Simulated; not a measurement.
# Worked example: the interaction energy

The pair of C2H3O2⁻ (SMILES CC(=O)[O-], atoms 1–7) and CH6OSi (SMILES CO[SiH3], atoms 8–16), both closed shells, in one local arrangement (a lower one may exist), relaxed at PBE0-D4/def2-TZVPD:

C1  (-0.685, 0.130, -1.802)
C2  (0.789, 0.024, -1.442)
O3  (1.082, -0.538, -0.320)
O4  (1.627, 0.455, -2.226)
H5  (-0.809, 0.822, -2.635)
H6  (-1.286, 0.446, -0.946)
H7  (-1.051, -0.858, -2.092)
C8  (0.195, 1.399, 1.378)
O9  (-0.483, 0.199, 1.583)
Si10  (-0.046, -1.341, 1.021)
H11  (-0.150, 2.119, 2.132)
H12  (0.002, 1.836, 0.388)
H13  (1.282, 1.293, 1.472)
H14  (-0.731, -2.062, -0.116)
H15  (-0.966, -1.962, 2.099)
H16  (1.230, -1.963, 1.508)
(Å)

Both fragments are computed in the basis of the whole pair.

Basis: def2-TZVPPD and def2-QZVPPD; cores frozen in the correlated methods.

Energies in eV:

| quantity | pair | first fragment | second fragment |
| --- | --- | --- | --- |
| Hartree–Fock, triple zeta (X = 3) | -17213.68480 | -6186.04955 | -11026.00183 |
| Hartree–Fock, quadruple zeta (X = 4) | -17214.34100 | -6186.30145 | -11026.39005 |
| MP2 correlation, X = 3 | -37.57284 | -22.26720 | -15.08999 |
| MP2 correlation, X = 4 | -40.14913 | -23.78667 | -16.09635 |
| CCSD(T) correlation, X = 3 | -40.34451 | -23.48874 | -16.65777 |

Problem. Work out the interaction energy at the basis limit: extrapolate Hartree–Fock as E(X) = E∞ + A exp(−7.88 √X) and the MP2 correlation as E(X) = E∞ + B X^−2.97 (the exponents that Neese and Valeev fitted for def2-TZVPP and QZVPP, reused here for the diffuse sets), then add CCSD(T) − MP2 in triple zeta.

Solution. Each step is linear, so take the differences first (pair − first fragment − second fragment): Hartree–Fock -1.63342 (X = 3) and -1.64950 (X = 4); MP2 correlation -0.21565 and -0.26611; CCSD(T) correlation -0.19800.
Two points give E∞ = E(4) + w [E(4) − E(3)], with w = 1/(exp(7.88 (2 − √3)) − 1) = 0.1377 for Hartree–Fock and w = 1/((4/3)^2.97 − 1) = 0.7407 for the correlation.
Hartree–Fock: -1.64950 + 0.1377 × (-0.01608) = -1.6517 eV.
MP2 correlation: -0.26611 + 0.7407 × (-0.05046) = -0.3035 eV.
CCSD(T) − MP2: -0.19800 − (-0.21565) = 0.0176 eV.
Sum: -1.6517 + (-0.3035) + 0.0176 = -1.9376 eV, or -44.68 kcal/mol. Plain CCSD(T) in triple zeta gives -1.8314 eV, so the larger basis shifts the result by -0.1062 eV.

T1 diagnostic: at most 0.018.

For scale, one of the runs: CCSD(T)/def2-TZVPPD, 432 basis functions, launched by `dft run in.yaml --threads 2 --pin off --events-out ev --progress --plain --max-ram 22528MiB --backend cuda --devices 0, --max-vram 18GiB`. Time: 47 s of wall clock on 2 CPU threads of an AMD EPYC 7R13 and a share of one NVIDIA H100; the host was shared. Peak host memory: 2.2 GiB.
